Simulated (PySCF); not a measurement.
# Telling isomers of C8H8FN apart by NMR

[PySCF 2.14: GIAO PBE0/pcSseg-1 shieldings; PBE0-D3(BJ)/def2-SVP structure; one averaged value for each set of equivalent atoms; no solvent model; non-relativistic Hamiltonian; single conformer]

Chemical shifts δ = σref − σ; 1H (σ = 31.27 ppm) and 13C (σ = 184.41 ppm) against TMS, all at this level. Splittings of carbon signals by F and P are missing where no couplings were computed. Where no couplings were computed, multiplicities follow the n + 1 count of equivalent neighbours, and m marks all less simple cases (inequivalent or close neighbours, rings, F or P nearby). Shifts are as computed. Against solution values, carbons near 30 ppm lie about +2 ppm off and those near 130 ppm about +5 ppm. Of 1309 compounds with measured shifts, 239 miss one by over three times the rms of a fit or turn the order of signals round; such compounds aren't used in these exercises.

(1) Tabulate the signals of `C#C[C@@H](C)[C@@H](F)/C=C/C#N`, `C/N=C\c1ccc(F)cc1` and their relative energies.

(2) What is the quickest way to tell C#C[C@@H](C)[C@@H](F)/C=C/C#N from C/N=C\c1ccc(F)cc1?

## Answers

(1) 
```json
{"SMILES": "C#C[C@@H](C)[C@@H](F)/C=C/C#N", "carbon types": "2×C 5×CH 1×CH3", "δC": "159.0, 121.6, 108.6, 93.7, 86.0, 79.6, 32.1, 15.0", "δH": "7.06 (m, 1H), 5.75 (m, 1H), 5.25 (m, 1H), 2.88 (m, 1H), 2.18 (d, 1H), 1.14 (d, 3H)", "E rel. (kcal/mol)": "52.7"}
{"SMILES": "C/N=C\\c1ccc(F)cc1", "carbon types": "2×C 5×CH 1×CH3", "δC": "170.3, 164.2, 137.1, 132.4, 120.4, 42.1", "δH": "8.45 (s, 1H), 7.43 (m, 2H), 7.22 (m, 2H), 3.67 (s, 3H)", "E rel. (kcal/mol)": "0.0"}
```

Energies are electronic energies at PBE0/pcSseg-1 on these geometries, without zero-point or thermal terms, each for the one conformer computed, which needn't be the lowest.

(2) Count the carbon signals: 8 against 6. The first has a propargylic sp3 CH at 32.1 ppm, the second an aromatic carbon bearing fluorine (C) at 170.3 ppm. Their most deshielded carbons lie at 159.0 and 170.3 ppm. In the proton spectra the most deshielded non-exchanging signals are 7.06 (m, 1H) and 8.45 (s, 1H).

Of two timed runs behind this (PBE0/pcSseg-1 NMR shielding; inputs of 18 atoms), the shorter needed 34 s of wall time and the longer 38 s, on one thread of Arm Neoverse V2 (where recorded). Some hosts were shared with other jobs.
